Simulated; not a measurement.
Ionisation ladder of berkelium, from Bk XLV to Bk LXVI. Each ion is in the ground configuration listed by NIST, and IE = E(next ion) - E(this ion). Method: scalar-relativistic Kohn-Sham, PBE, spin-polarised, spherical densities, finite nucleus; open shells are filled with parallel spins first (spin-orbit coupling, left out, can overturn this in heavy ions); Fermi nuclear charge, rms radius 5.82 fm (estimated from 0.836 A^(1/3) + 0.57 fm); computed with a radial shooting solver on a logarithmic mesh with Libxc functionals.

Bk XLV: configuration [Kr] 4d10 4f7; E (hartree) -30877.2569; IE, Delta-SCF (eV) 2199.8; -e(HOMO) (eV) 2162.1; HOMO 4f up; <r> HOMO (bohr) 0.287; IE, NIST (eV) 2140; kind theory; error (eV) +59.8
Bk XLVI: configuration [Kr] 4d10 4f6; E (hartree) -30796.4157; IE, Delta-SCF (eV) 2277.4; -e(HOMO) (eV) 2239.3; HOMO 4f up; <r> HOMO (bohr) 0.285; IE, NIST (eV) 2240; kind theory; error (eV) +37.4
Bk XLVII: configuration [Kr] 4d10 4f5; E (hartree) -30712.7218; IE, Delta-SCF (eV) 2356.0; -e(HOMO) (eV) 2317.5; HOMO 4f up; <r> HOMO (bohr) 0.282; IE, NIST (eV) 2320; kind theory; error (eV) +36.0
Bk XLVIII: configuration [Kr] 4d10 4f4; E (hartree) -30626.1415; IE, Delta-SCF (eV) 2435.4; -e(HOMO) (eV) 2396.5; HOMO 4f up; <r> HOMO (bohr) 0.280; IE, NIST (eV) 2410; kind theory; error (eV) +25.4
Bk XLIX: configuration [Kr] 4d10 4f3; E (hartree) -30536.6414; IE, Delta-SCF (eV) 2515.7; -e(HOMO) (eV) 2476.4; HOMO 4f up; <r> HOMO (bohr) 0.278; IE, NIST (eV) 2490; kind theory; error (eV) +25.7
Bk L: configuration [Kr] 4d10 4f2; E (hartree) -30444.1895; IE, Delta-SCF (eV) 2596.9; -e(HOMO) (eV) 2557.2; HOMO 4f up; <r> HOMO (bohr) 0.275; IE, NIST (eV) 2580; kind theory; error (eV) +16.9
Bk LI: configuration [Kr] 4d10 4f1; E (hartree) -30348.7543; IE, Delta-SCF (eV) 2678.9; -e(HOMO) (eV) 2638.8; HOMO 4f up; <r> HOMO (bohr) 0.273; IE, NIST (eV) 2670; kind theory; error (eV) +8.9
Bk LII: configuration [Kr] 4d10; E (hartree) -30250.3055; IE, Delta-SCF (eV) 3113.3; -e(HOMO) (eV) 3077.8; HOMO 4d; <r> HOMO (bohr) 0.295; IE, NIST (eV) 3080; kind theory; error (eV) +33.3
Bk LIII: configuration [Kr] 4d9; E (hartree) -30135.8933; IE, Delta-SCF (eV) 3189.6; -e(HOMO) (eV) 3154.0; HOMO 4d down; <r> HOMO (bohr) 0.293; IE, NIST (eV) 3154; kind theory; error (eV) +35.6
Bk LIV: configuration [Kr] 4d8; E (hartree) -30018.6762; IE, Delta-SCF (eV) 3266.3; -e(HOMO) (eV) 3230.5; HOMO 4d down; <r> HOMO (bohr) 0.292; IE, NIST (eV) 3232; kind theory; error (eV) +34.3
Bk LV: configuration [Kr] 4d7; E (hartree) -29898.6420; IE, Delta-SCF (eV) 3343.2; -e(HOMO) (eV) 3307.3; HOMO 4d down; <r> HOMO (bohr) 0.290; IE, NIST (eV) 3315; kind theory; error (eV) +28.2
Bk LVI: configuration [Kr] 4d6; E (hartree) -29775.7809; IE, Delta-SCF (eV) 3420.3; -e(HOMO) (eV) 3384.3; HOMO 4d down; <r> HOMO (bohr) 0.289; IE, NIST (eV) 3393; kind theory; error (eV) +27.3
Bk LVII: configuration [Kr] 4d5; E (hartree) -29650.0870; IE, Delta-SCF (eV) 3518.1; -e(HOMO) (eV) 3481.0; HOMO 4d up; <r> HOMO (bohr) 0.287; IE, NIST (eV) 3469; kind theory; error (eV) +49.1
Bk LVIII: configuration [Kr] 4d4; E (hartree) -29520.8001; IE, Delta-SCF (eV) 3597.6; -e(HOMO) (eV) 3560.4; HOMO 4d up; <r> HOMO (bohr) 0.285; IE, NIST (eV) 3630; kind theory; error (eV) -32.4
Bk LIX: configuration [Kr] 4d3; E (hartree) -29388.5909; IE, Delta-SCF (eV) 3677.4; -e(HOMO) (eV) 3640.1; HOMO 4d up; <r> HOMO (bohr) 0.284; IE, NIST (eV) 3709; kind theory; error (eV) -31.6
Bk LX: configuration [Kr] 4d2; E (hartree) -29253.4473; IE, Delta-SCF (eV) 3757.5; -e(HOMO) (eV) 3720.0; HOMO 4d up; <r> HOMO (bohr) 0.282; IE, NIST (eV) 3797; kind theory; error (eV) -39.5
Bk LXI: configuration [Kr] 4d1; E (hartree) -29115.3600; IE, Delta-SCF (eV) 3837.8; -e(HOMO) (eV) 3800.2; HOMO 4d up; <r> HOMO (bohr) 0.281; IE, NIST (eV) 3877; kind theory; error (eV) -39.2
Bk LXII: configuration [Kr]; E (hartree) -28974.3236; IE, Delta-SCF (eV) 4312.3; -e(HOMO) (eV) 4276.5; HOMO 4p; <r> HOMO (bohr) 0.283; IE, NIST (eV) 4202; kind theory; error (eV) +110.3
Bk LXIII: configuration [Ar] 3d10 4s2 4p5; E (hartree) -28815.8489; IE, Delta-SCF (eV) 4390.8; -e(HOMO) (eV) 4355.2; HOMO 4p down; <r> HOMO (bohr) 0.282; IE, NIST (eV) 4281; kind theory; error (eV) +109.8
Bk LXIV: configuration [Ar] 3d10 4s2 4p4; E (hartree) -28654.4893; IE, Delta-SCF (eV) 4468.4; -e(HOMO) (eV) 4433.3; HOMO 4p down; <r> HOMO (bohr) 0.281; IE, NIST (eV) 4365; kind theory; error (eV) +103.4
Bk LXV: configuration [Ar] 3d10 4s2 4p3; E (hartree) -28490.2777; IE, Delta-SCF (eV) 4568.7; -e(HOMO) (eV) 4532.0; HOMO 4p up; <r> HOMO (bohr) 0.279; IE, NIST (eV) 4445; kind theory; error (eV) +123.7
Bk LXVI: configuration [Ar] 3d10 4s2 4p2; E (hartree) -28322.3798; IE, Delta-SCF (eV) 4648.6; -e(HOMO) (eV) 4612.2; HOMO 4p up; <r> HOMO (bohr) 0.278; IE, NIST (eV) 4940; kind theory; error (eV) -291.4

Reference values: NIST Atomic Spectra Database (exp. = measured, semi-emp. = semi-empirical, theory = theoretical value adopted there). The ionisation energy per charge of the ion left behind rises most, in proportion, at Bk LII ([Kr] 4d10), from 52.528 to 59.871 eV. Open shells are spherical and high-spin; term and fine-structure splittings are not resolved. Spin-orbit splitting is averaged out at the scalar-relativistic level.

Run times: 23 timed runs behind this took 0.15 to 0.21 s of wall time each (median 0.18 s), on one thread (processor not recorded).
